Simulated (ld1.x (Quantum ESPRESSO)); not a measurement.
Configuration tests for Cm (TM semilocal)

* Element: Cm (Z = 96)
* Generator: ld1.x (Quantum ESPRESSO) 7.5
* Type: norm-conserving Troullier–Martins (semilocal form)
* Functional: BLYP
* Relativity: scalar-relativistic
* Frozen core: [Xe] 4f14 5d10
* Valence charge: 18
* Reference configuration: 5f7 6s2 6p6 6d1 7s1.75 7p0 (charge +0.25)
* Partial waves: 6p (bound): rc 2.00 bohr; 6d (bound): rc 2.45 bohr; 5f (bound): rc 1.05 bohr; 6s (bound): rc 1.65 bohr
* Local potential: the s channel
* Core correction: Bessel-smoothed model core inside 0.55 bohr

Occupied shells without a wave of their own: 7s. They enter only through the test configuration that unscreens the potential, and ld1.x also counts them in the model core charge.

Energies are relative to the spin-unpolarised reference configuration 5f7 6s2 6p6 6d1 7s1.75 7p0; without spin polarisation the order of configurations can differ from experiment.

ld1.x takes every shell without a wave as core, so the model core holds the 7s electrons as well and exchange and correlation see them twice. This cancels in the reference configuration, but the file is broken for other ones, and its errors say nothing about a proper core correction.

```tsv
valence configuration	charge	ΔE all-electron (eV)	error AE − PS (meV)
5f7 6s2 6p6 6d1 7s2 7p0	0	-1.262	+48
5f7 6s2 6p6 6d1 7s1 7p0	+1	5.822	-240
5f7 6s2 6p6 6d1 7s0 7p0	+2	18.742	-818
5f7 6s1 6p6 6d1 7s2 7p0	+1	59.886	+35
5f6 6s2 6p6 6d2 7s1 7p0	+1	12.508	-291
5f7 6s2 6p5 6d1 7s2 7p0	+1	29.117	+29
5f6 6s2 6p6 6d2 7s2 7p0	0	4.923	+55
```

Levels in the configuration 5f6 6s2 6p6 6d2 7s2 7p0:

```
level  all-electron (eV)  pseudo (eV)
   5f            -10.335      -10.345
   6s            -59.123      -59.051
   6p            -28.147      -28.033
   6d             -2.720       -2.603
   7s             -4.815       -5.034
```

The run behind this needed 3.1 s (wall time) on one thread (processor not recorded).
